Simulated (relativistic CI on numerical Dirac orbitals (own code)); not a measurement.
Line list: Forbidden lines, Bk XXXIV

Computed by Dirac-Coulomb-Breit CI, orbitals from a KLI potential per configuration, model QED (radiative potential, 1s self-energy scaled to tabulated hydrogen-like ionisation energies), unscaled Slater integrals (own radial code, finite nucleus).

Configurations in the expansion (outside the closed core [Kr] 4d10): 4f¹⁴5s²5p², 4f¹⁴5s5p³, 4f¹⁴5s²5p5d, 4f¹⁴5p⁴, 4f¹⁴5s²5d², 4f¹⁴5s5p²5d, 4f¹⁴5s²5p5f, 4f¹⁴5s²5p5g, 4f¹⁴5p²5d², 4f¹⁴5s5p²5f, 4f¹⁴5s²5f², 4f¹²5s²5p⁴, 4f¹³5s²5p³, 4f¹⁴5p³5d, 4f¹³5s5p⁴, 4f¹⁴5s5p5d². Levels of other configurations are missing.

```
λ vac (Å)                  Lower                  Upper  Type   A (s⁻¹)  log gf
   33.914     4f¹⁴5s²5p² ³P1 [2]    4f¹³5s²5p³ ³F3 [80]    E2  8.43e+07   -3.99
   34.283     4f¹⁴5s²5p² ¹D2 [3]    4f¹³5s²5p³ ³F4 [79]    E2  1.38e+07   -4.66
   76.434     4f¹⁴5s5p³ ³P°2 [4]  4f¹⁴5s²5p5d ³F°4 [26]    E2  2.06e+05   -5.79
   114.24     4f¹⁴5s²5p² ³P1 [2]     4f¹⁴5s²5p² ¹S0 [7]    M1  1.02e+07   -4.70
   117.46     4f¹⁴5s²5p² ¹D2 [3]     4f¹⁴5s²5p² ¹S0 [7]    E2  2.79e+06   -5.24
   120.65    4f¹³5s²5p³ ³G5 [31]    4f¹³5s²5p³ ³H6 [87]    E2  1.02e+06   -4.54
   120.65    4f¹³5s²5p³ ³G5 [31]    4f¹³5s²5p³ ³H6 [87]    M1  1.48e+06   -4.38
   121.56     4f¹⁴5s²5p² ³P1 [2]     4f¹⁴5s²5p² ³P2 [6]    E2  7.04e+05   -5.11
   121.56     4f¹⁴5s²5p² ³P1 [2]     4f¹⁴5s²5p² ³P2 [6]    M1  4.45e+06   -4.31
   122.05    4f¹³5s²5p³ ³G4 [38]   4f¹³5s²5p³ ³H5 [107]    E2  1.02e+06   -4.60
   122.05    4f¹³5s²5p³ ³G4 [38]   4f¹³5s²5p³ ³H5 [107]    M1  1.45e+06   -4.45
   124.45     4f¹⁴5s²5p² ³P0 [1]     4f¹⁴5s²5p² ¹D2 [3]    E2  8.26e+05   -5.02
   124.63    4f¹³5s²5p³ ³F4 [34]    4f¹³5s²5p³ ³H6 [87]    E2  6.01e+05   -4.74
   124.70    4f¹³5s²5p³ ³F3 [40]   4f¹³5s²5p³ ³H5 [107]    E2  5.08e+05   -4.89
   125.22     4f¹⁴5s²5p² ¹D2 [3]     4f¹⁴5s²5p² ³P2 [6]    E2  1.50e+06   -4.75
   125.22     4f¹⁴5s²5p² ¹D2 [3]     4f¹⁴5s²5p² ³P2 [6]    M1  4.33e+06   -4.29
   125.75    4f¹³5s²5p³ ³G5 [31]    4f¹³5s²5p³ ³F4 [79]    M1  3.30e+06   -4.15
   126.21    4f¹³5s²5p³ ³G5 [31]    4f¹³5s²5p³ ⁵F5 [78]    M1  5.88e+06   -3.81
   128.09    4f¹³5s²5p³ ³F3 [33]    4f¹³5s²5p³ ³F4 [79]    M1  3.77e+06   -4.08
   128.29     4f¹⁴5s²5p² ³P0 [1]     4f¹⁴5s²5p² ³P1 [2]    M1  5.42e+06   -4.40
   130.57    4f¹³5s²5p³ ³F4 [34]    4f¹³5s²5p³ ⁵F5 [78]    M1  2.52e+06   -4.15
   131.48  4f¹⁴5s²5p5d ³P°2 [10]  4f¹⁴5s²5p5d ³F°4 [26]    E2  4.68e+05   -4.96
   132.19  4f¹⁴5s²5p5d ³F°3 [11]  4f¹⁴5s²5p5d ³F°4 [26]    E2  3.07e+05   -5.14
   132.19  4f¹⁴5s²5p5d ³F°3 [11]  4f¹⁴5s²5p5d ³F°4 [26]    M1  4.15e+06   -4.01
```

Terms are leading LS components. Brackets give the number of a level in order of energy, since labels repeat. The list gives strong lines, with weight on those to low levels, among the lowest 200 of 704 levels, so that lines to higher ones, which can be the strongest, are missing. Levels whose partners in the same complex of configurations lie outside the list can be far off, and so can their lines. Rates are taken at the computed energies, electric ones in the length gauge.

At this charge energies of transitions that change n are usually good to better than 1 %, and those within a shell (Δn = 0) to a few per cent.

LS names give the leading component of a level, which can be under half, so a name can repeat, a term be missing and a line seem to break the LS rules.

Cost: the calculation behind this took 1.4 s (wall time) on one thread (processor not recorded).
